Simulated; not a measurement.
The numbers below are computed, except where a source is named.
Q: These are the eigenvalues of the occupied orbitals of an atom or ion with whole-number occupations (hartree). Level of theory: scalar-relativistic Kohn-Sham, r2SCAN, spin-polarised, spherical densities, finite nucleus; meta-GGA in the generalised Kohn-Sham scheme; Fermi nuclear charge, rms radius of each element as measured or else 0.836 A^(1/3) + 0.57 fm (a radial shooting solver on a logarithmic mesh with Libxc functionals).

orbital  eigenvalue
1s down   -6419.740
1s up     -6419.740
2s up     -1296.870
2s down   -1296.869
2p up     -1002.416
2p down   -1002.414
3s up     -355.3242
3s down   -355.2448
3p up     -276.1140
3p down   -276.0252
3d up     -224.0609
3d down   -223.9914
4s up     -109.8326
4s down   -109.7978
4p up     -84.04898
4p down   -84.03102
4d up     -64.11610
4d down   -64.08921
4f up     -45.14353
4f down   -45.07838
5s up     -37.66533
5s down   -37.45895
5p up     -29.04825
5p down   -28.78084
5d up     -21.65398
5d down   -21.36993
6s up     -15.82469
6s down   -15.67310
5f up     -14.60691
6p up     -12.83998
6p down   -12.74604

Which element is it, and in what charge state? The configuration may be excited. Open shells, if any, are filled with parallel spins first.

A: Z = 108, hassium, charge +17: Hs17+ in [Rn] 5f5. The list shows which subshells hold electrons but not how many an open one holds; the 1s level, -6419.7 hartree, gives Z - s = 113.3 by -(Z - s)^2/2, which with screening and relativity narrows Z to a few neighbours, and the depths of the outer levels then fix element, charge and occupations together.

Run time: the run behind this took 0.22 s (wall time) on one thread (processor not recorded).
